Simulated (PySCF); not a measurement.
Magnetic shielding above rings: a mixed set.

Definitions: NICS(0) = −σiso at the ring centroid; NICS(1) = −σiso and NICS(1)zz = −σzz at ±1 Å along the ring normal z. Level: GIAO PBE0/pcSseg-1 (PySCF, non-relativistic, gas phase) on the GFN2-xTB geometries, one conformer each. Atom numbers follow the mapped SMILES.

**Question.** Order these rings by mean NICS(1)zz, lowest (most negative) first (ppm).
A. ring P5–P6–P7 in `[F:1][C:2]([F:3])([F:4])[p:5]1[pH:6][p:7]1[C:8]([F:9])([F:10])[F:11]`
B. ring P3–C4–C5–C6–C7 in `[CH3:1][CH2:2][P:3]1[CH:4]=[CH:5][CH2:6][CH2:7]1`
C. ring C3–C4–N6–C7–N8 in `[CH2:1]=[CH:2][c:3]1[c:4]([Cl:5])[n:6][cH:7][n:8]1[SiH3:9]`
D. ring C2–C3–P4–C5–N6 in `[CH3:1][c:2]1[cH:3][p:4][cH:5][nH:6]1`

**Answer.** D (-28.4), A (-26.1), C (-25.1), B (-4.3).

```tsv
SMILES	ring	NICS(0)	NICS(1)	NICS(1)zz	HOMA	rms pucker (Å)	ring atoms with four or more neighbours
Cc1cpc[nH]1	5-membered ring with N and P; formal bonds all aromatic	-12.9	-11.2	-28.4	0.85	0.00	0
FC(F)(F)p1[pH]p1C(F)(F)F	3-membered ring with 3 P; bonds drawn aromatic by RDKit's count	-33.1	-12.1	-26.1	–	0.00	0
C=Cc1c(Cl)ncn1[SiH3]	5-membered ring with 2 N; formal bonds all aromatic	-11.4	-10.1	-25.1	0.90	0.00	0
CCP1C=CCC1	5-membered ring with P; formal bonds 1 double, 4 single	-2.9	-3.3	-4.3	–	0.08	2
```

NICS(0) gives another order. The isotropic NICS(1) gives another order. HOMA uses Krygowski's 1993 parameters; it is left out where a ring has a four-coordinate atom, a triple bond, no multiple bond or a kind of bond without parameters. NICS(1) and NICS(1)zz are means over the two faces.

Run times: 4 timed runs behind this (PBE0/pcSseg-1 NMR shielding; inputs of 12 to 18 atoms) took 30 to 79 s of wall time each, on one thread of Arm Neoverse N1 or Arm Neoverse V1 (where recorded). Some hosts were shared with other jobs.
